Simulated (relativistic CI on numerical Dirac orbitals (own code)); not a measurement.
Level scheme of Bk68+

Method of calculation: Dirac-Coulomb-Breit CI, separate exchange-only KLI orbitals for each configuration, model QED, unscaled Slater integrals (own radial code, finite nucleus).

CI space (outside the closed core [Ar]): 3d10.4s, 3d10.4p, 3d10.4d, 3d10.4f, 3d10.5s, 3d10.5p, 3d10.5d, 3d10.5f, 3d10.5g, 3d9.4p2, 3d9.4s2, 3d8.4s.4p2, 3d10.6s, 3d9.4p.4d, 3d10.6p, 3d10.6d, 3d9.4p.4f, 3d9.4s.4p, 3d10.6f, 3d8.4s.4d2, 3d9.4d2, 3d8.4s.4f2, 3d10.7s, 3d9.4d.4f, 3d9.4s.4d, 3d9.4f2, 3d10.8s, 3d9.4s.4f, 3d8.4s2.4p, 3d9.4s.5s, 3d8.4s2.4d, 3d9.4s.5p, 3d8.4s2.4f, 3d8.4s.4p.4d, 3d9.4s.5d, 3d9.4s.5f. Levels of other configurations are missing.

The lowest level is 3d10.4s 2S_1/2, with 100 % of that term; Hund's rules for 3d10.4s give 2S with J = 1/2, in agreement.

```
No.  Configuration  Term    J  E (10³ cm⁻¹)    %  Landé g            jj configuration (%)
  1        3d10.4s    2S  1/2           0.0  100    1.987                        4s (100)
  2        3d10.4p   2P°  1/2        1321.4  100    0.651                     4p1/2 (100)
  3        3d10.4p   2P°  3/2        4800.5  100    1.323                     4p3/2 (100)
  4        3d10.4d    2D  3/2        6655.3  100    0.789                     4d3/2 (100)
  5        3d10.4d    2D  5/2        7352.9  100    1.190                     4d5/2 (100)
  6        3d10.4f   2F°  5/2        9281.4  100    0.847                     4f5/2 (100)
  7        3d10.4f   2F°  7/2        9495.0  100    1.134                     4f7/2 (100)
  8        3d10.5s    2S  1/2       17206.4  100    1.993                        5s (100)
  9        3d10.5p   2P°  1/2       17846.7  100    0.657                     5p1/2 (100)
 10        3d10.5p   2P°  3/2       19505.6  100    1.327                     5p3/2 (100)
 11        3d10.5d    2D  3/2       20403.0  100    0.793                     5d3/2 (100)
 12        3d10.5d    2D  5/2       20746.4  100    1.194                     5d5/2 (100)
 13        3d10.5f   2F°  5/2       21612.0  100    0.851                     5f5/2 (100)
 14        3d10.5f   2F°  7/2       21730.7  100    1.138                     5f7/2 (100)
 15        3d10.5g    2G  7/2       22206.4  100    0.883                     5g7/2 (100)
 16        3d10.5g    2G  9/2       22259.8  100    1.106                     5g9/2 (100)
 17        3d9.4s2    2D  5/2       24214.8  100    1.180                   3d5/2^5 (100)
 18      3d9.4s.4p   4D°  5/2       25354.7   29    1.254          3d5/2^5 4s 4p1/2 (100)
 19      3d9.4s.4p   2F°  7/2       25449.0   41    1.223          3d5/2^5 4s 4p1/2 (100)
 20      3d9.4s.4p   2F°  5/2       25456.7   38    1.127          3d5/2^5 4s 4p1/2 (100)
 21      3d9.4s.4p   2P°  3/2       25468.2   38    1.125          3d5/2^5 4s 4p1/2 (100)
 22        3d10.6s    2S  1/2       25851.6  100    1.996                        6s (100)
 23        3d9.4s2    2D  3/2       26164.2  100    0.777           3d3/2^3 3d5/2^6 (100)
 24        3d10.6p   2P°  1/2       26209.2  100    0.660                     6p1/2 (100)
 25        3d9.4p2    2D  5/2       26823.1   37    1.181           3d5/2^5 4p1/2^2 (100)
 26        3d10.6p   2P°  3/2       27129.2  100    1.330                     6p3/2 (100)
 27      3d9.4s.4p   4F°  3/2       27307.1   64    0.614  3d3/2^3 3d5/2^6 4s 4p1/2 (100)
 28      3d9.4s.4p   2F°  5/2       27400.4   40    0.998  3d3/2^3 3d5/2^6 4s 4p1/2 (100)
 29      3d9.4s.4p   2P°  3/2       27424.8   29    1.091  3d3/2^3 3d5/2^6 4s 4p1/2 (100)
 30      3d9.4s.4p   4D°  1/2       27436.2   53    0.414  3d3/2^3 3d5/2^6 4s 4p1/2 (100)
 31        3d10.6d    2D  3/2       27630.1  100    0.795                     6d3/2 (100)
 32        3d10.6d    2D  5/2       27824.8  100    1.196                     6d5/2 (100)
 33        3d10.6f   2F°  5/2       28296.5  100    0.853                     6f5/2 (100)
 34        3d10.6f   2F°  7/2       28366.9  100    1.139                     6f7/2 (100)
 35        3d9.4p2    2D  3/2       28787.0   42    0.776    3d3/2^3 3d5/2^6 4p1/2^2 (99)
 36      3d9.4s.4p   4F°  9/2       28837.3  100    1.317          3d5/2^5 4s 4p3/2 (100)
 37      3d9.4s.4p   2D°  5/2       28887.5   42    1.310          3d5/2^5 4s 4p3/2 (100)
 38      3d9.4s.4p   2D°  3/2       28890.9   35    1.224          3d5/2^5 4s 4p3/2 (100)
 39      3d9.4s.4p   4D°  7/2       28897.5   57    1.301          3d5/2^5 4s 4p3/2 (100)
 40      3d9.4s.4p   2P°  1/2       28903.4   81    0.788          3d5/2^5 4s 4p3/2 (100)
 41      3d9.4s.4p   2F°  7/2       29064.5   73    1.175          3d5/2^5 4s 4p3/2 (100)
 42      3d9.4s.4p   2P°  3/2       29077.1   68    1.198          3d5/2^5 4s 4p3/2 (100)
 43      3d9.4s.4p   2D°  5/2       29100.3   65    1.150           3d5/2^5 4s 4p3/2 (99)
 44        3d9.4p2    4D  7/2       30225.8   50    1.299        3d5/2^5 4p1/2 4p3/2 (99)
 45        3d9.4p2    2G  9/2       30243.2   63    1.165        3d5/2^5 4p1/2 4p3/2 (95)
```

Energies count from the lowest computed level; ° marks odd parity. Filled j subshells are mostly left out of the jj labels.

The mean weight of the leading LS term, summed over parents, in these 45 levels is 79 %, and that of the leading jj configuration (from the same eigenvectors) 100 %, so jj coupling describes them better and the LS labels are nominal.

At this charge energies of transitions that change n are usually good to better than 1 %, and those within a shell (Δn = 0) to a few per cent.

LS names give the leading component of a level, which can be under half, so a name can repeat, a term be missing and a line seem to break the LS rules.

Cost: the run behind this took 3.8 s (wall time) on one thread (processor not recorded).
